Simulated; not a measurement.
Results of a calculation; reference values are marked as such.
Hf4+, 68 electrons, occupied as [Xe] 4f13.75 5d0.25 (fractional occupations, a model configuration).

Code: a radial shooting solver on a logarithmic mesh with Libxc functionals. Model: scalar-relativistic Kohn-Sham, r2SCAN, spin-polarised, spherical densities, finite nucleus; open shells are filled with parallel spins first (spin-orbit coupling, left out, can overturn this in heavy ions); meta-GGA in the generalised Kohn-Sham scheme; Fermi nuclear charge, rms radius 5.347 fm.

Energy parts (hartree):
| part | energy |
|---|---|
| total | -15074.7816 |
| kinetic | 16513.2668 |
| electron-nucleus | -37078.0147 |
| Hartree | 5796.8282 |
| exchange-correlation | -306.8618 |

Orbitals (lengths in bohr, moments of r in powers of bohr; r(max) is where P^2 peaks):
| orbital | occ. | eigenvalue (hartree) | <r^4> | r(max) |
|---|---|---|---|---|
| 1s up | 1 | -2403.333 | 6.631e-07 | 0.01190 |
| 1s down | 1 | -2403.333 | 6.631e-07 | 0.01190 |
| 2s up | 1 | -413.2718 | 0.0001008 | 0.06804 |
| 2s down | 1 | -413.2710 | 0.0001008 | 0.06804 |
| 2p up | 3 | -362.9937 | 0.00007829 | 0.05567 |
| 2p down | 3 | -362.9931 | 0.00007829 | 0.05567 |
| 3s up | 1 | -95.75781 | 0.003720 | 0.1919 |
| 3s down | 1 | -95.75151 | 0.003719 | 0.1919 |
| 3p up | 3 | -80.66389 | 0.003982 | 0.1896 |
| 3p down | 3 | -80.65751 | 0.003981 | 0.1896 |
| 3d up | 5 | -62.76761 | 0.003100 | 0.1548 |
| 3d down | 5 | -62.76242 | 0.003100 | 0.1548 |
| 4s up | 1 | -20.77184 | 0.08895 | 0.4375 |
| 4s down | 1 | -20.75929 | 0.08897 | 0.4375 |
| 4p up | 3 | -15.79682 | 0.1183 | 0.4581 |
| 4p down | 3 | -15.78457 | 0.1183 | 0.4581 |
| 4d up | 5 | -9.33379 | 0.1790 | 0.4711 |
| 4d down | 5 | -9.32157 | 0.1790 | 0.4711 |
| 4f up | 7 | -2.21791 | 0.7674 | 0.4550 |
| 4f down | 6.75 | -2.20538 | 0.7640 | 0.4551 |
| 5s up | 1 | -4.07601 | 2.924 | 1.013 |
| 5s down | 1 | -4.06599 | 2.921 | 1.013 |
| 5p up | 3 | -2.86228 | 5.353 | 1.146 |
| 5p down | 3 | -2.85099 | 5.328 | 1.145 |
| 5d up | 0.25 | -1.43159 | 20.70 | 1.486 |
| 5d down | 0 | -1.41335 | 20.43 | 1.481 |

The highest occupied level is 5d up at -38.956 eV. The electron density at the nucleus is 1.282e+06 e/bohr^3 (large components only). The spin density at the nucleus is -0.988 e/bohr^3 (1s 0.009, 2s -0.211, 3s -1.449, 4s 0.813, 5s -0.151). Summed over all electrons, <r^2> = 29.10 bohr^2, which gives a Langevin (diamagnetic) susceptibility term of -23 x 10^-6 cm^3/mol.

Cost: the calculation behind this took 0.34 s of wall time on one thread (processor not recorded).
